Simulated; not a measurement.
Coherent X-ray form factor from a spherical all-electron density. Method: Dirac Kohn-Sham, BLYP, spin-unpolarised, spherical densities, finite nucleus; Fermi nuclear charge, rms radius of each element as measured or else 0.836 A^(1/3) + 0.57 fm; computed with a radial shooting solver on a logarithmic mesh with Libxc functionals.

| sin(theta)/lambda (1/angstrom) | f0 (electrons) |
|---|---|
| 0.05 | 105.718 |
| 0.1 | 102.291 |
| 0.15 | 97.629 |
| 0.2 | 92.550 |
| 0.25 | 87.514 |
| 0.3 | 82.702 |
| 0.4 | 73.926 |
| 0.5 | 66.328 |
| 0.6 | 59.882 |
| 0.8 | 49.923 |
| 1 | 42.798 |
| 1.25 | 36.313 |
| 1.5 | 31.311 |
| 2 | 23.477 |

The species is in the configuration that NIST lists as its ground one. Which atom or ion scatters so?

Answer. The hassium ion Hs+, [Rn] 5f14 6d5 7s2. Extrapolating in s^2 from the first two rows gives f0(0) = 106.9, near the electron count 107; among species with that count, the fall with angle is slower the higher Z, and the table is that of Z = 108; from so few rows the species is fixed only to a neighbour or two.

The calculation behind this needed 0.34 s of wall time on one thread (processor not recorded).
